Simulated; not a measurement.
Species: Am II. Configuration: [Hg] 5f7 6p5.5 7s1 7p0.5 (fractional occupations, a model configuration). Calculated with a radial shooting solver on a logarithmic mesh with Libxc functionals: Dirac Kohn-Sham, LDA (Slater exchange, Perdew-Wang correlation), spin-unpolarised, spherical densities, finite nucleus; open shells fill j = l - 1/2 first; Fermi nuclear charge, rms radius 5.9048 fm.

Radial electron density D(r) = 4 pi r^2 rho(r):

```
   r/bohr * D(r) (the largest magnitude, 185, reaches the edge; | marks zero)
 0.001187 |         *
 0.001393 |           *
 0.001635 |              *
 0.001934 |                 *
 0.002269 |                    *
 0.002663 |                       *
 0.003125 |                           *
 0.003667 |                               *
 0.004338 |                                   *
 0.005091 |                                      *
 0.005974 |                                         *
 0.007011 |                                           *
 0.008294 |                                            *
 0.009733 |                                           *
  0.01142 |                                          *
   0.0134 |                                        *
  0.01573 |                                      *
  0.01861 |                                      *
  0.02183 |                                        *
  0.02562 |                                            *
  0.03007 |                                                 *
  0.03529 |                                                     *
  0.04174 |                                                      *
  0.04898 |                                                   *
  0.05748 |                                               *
  0.06746 |                                            *
  0.07916 |                                             *
  0.09364 |                                                 *
   0.1099 |                                                     *
    0.129 |                                                  *
   0.1513 |                                          *
   0.1776 |                                   *
   0.2101 |                                 *
   0.2465 |                                     *
   0.2893 |                                      *
   0.3395 |                                *
   0.3984 |                       *
   0.4713 |               *
   0.5531 |            *
    0.649 |            *
   0.7616 |          *
   0.8938 |        *
    1.057 |     *
    1.241 |    *
    1.456 |  *
    1.709 | *
    2.021 |*
    2.372 |*
    2.784 *
    3.267 *
    3.833 *
    4.535 *
    5.321 *
    6.245 *
    7.328 *
      8.6 *
    10.17 *
    11.94 *
```

D(r) has 4 maxima, at r = 0.00829, 0.0401, 0.113, 0.276 bohr, and minima at 0.0173, 0.0708, 0.199 bohr, inside which lie 2.10, 10.86, 30.22 electrons.

Run time: the run behind this took 0.35 s of wall time on one thread (processor not recorded).
